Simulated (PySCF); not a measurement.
# 29Si chemical shifts

All values are calculated (PySCF 2.14.0 with density-fitted response routines): GFN2-xTB structure, shieldings: GIAO PBE0/pcSseg-1. One computed conformer, rapidly exchanging positions averaged, no solvent model, no relativistic terms.

Shieldings were converted by a linear fit to measured shifts: 29Si (scatter 8.9 ppm rms, 25.8 ppm with the 6 outliers that the fit left out vs TMS, solution or neat liquid). A few per cent of atoms miss by over 2 rms, more outside the fitted compound classes.

Give the 29Si shifts of `CN(C)[Si@H]([SiH3])CCF`, `CC1=CC[Si]1(C)C`, `C=C1CC[Si]1(C)C`, `CNC[C@@H]([SiH3])[Si@H](C)F`, `CNC1([Si@@H](F)N[SiH3])CC1`, `C=C1[SiH2][C@H]1C=O`, `C=N[Si@@H](F)[C@@H]([SiH3])CNC`.

Results:


```
                                                           compound                                       environment  δ (ppm)
         [CH3:1][N:2]([CH3:3])[Si@H:4]([SiH3:5])[CH2:6][CH2:7][F:8]                Si4: silicon bonded to C, N, Si, H    -15.7
         [CH3:1][N:2]([CH3:3])[Si@H:4]([SiH3:5])[CH2:6][CH2:7][F:8]                    Si5: silicon bonded to Si, 3 H   -112.8
                                                    CC1=CC[Si]1(C)C       silicon bonded to 4 C, in a 4-membered ring     -2.8
                                                    C=C1CC[Si]1(C)C       silicon bonded to 4 C, in a 4-membered ring      0.3
       [CH3:1][NH:2][CH2:3][C@@H:4]([SiH3:5])[Si@H:6]([CH3:7])[F:8]                  Si6: silicon bonded to 2 C, F, H     12.4
       [CH3:1][NH:2][CH2:3][C@@H:4]([SiH3:5])[Si@H:6]([CH3:7])[F:8]                     Si5: silicon bonded to C, 3 H    -75.4
 [CH3:1][NH:2][C:3]1([Si@@H:4]([F:5])[NH:6][SiH3:7])[CH2:8][CH2:9]1                 Si4: silicon bonded to C, F, N, H    -12.7
 [CH3:1][NH:2][C:3]1([Si@@H:4]([F:5])[NH:6][SiH3:7])[CH2:8][CH2:9]1                     Si7: silicon bonded to N, 3 H    -53.7
                                                C=C1[SiH2][C@H]1C=O  silicon bonded to 2 C, 2 H, in a 3-membered ring   -120.7
[CH2:1]=[N:2][Si@@H:3]([F:4])[C@@H:5]([SiH3:6])[CH2:7][NH:8][CH3:9]                 Si3: silicon bonded to C, F, N, H    -13.1
[CH2:1]=[N:2][Si@@H:3]([F:4])[C@@H:5]([SiH3:6])[CH2:7][NH:8][CH3:9]                     Si6: silicon bonded to C, 3 H    -79.8
```

Timing: 7 timed runs behind this (PBE0/pcSseg-1 NMR shielding; inputs of 12 to 22 atoms) needed 33 s to 1.7 min of wall time each (median 67 s), on one thread of Arm Neoverse N1 or Arm Neoverse V1. The hosts were shared with other jobs, which can slow a run.
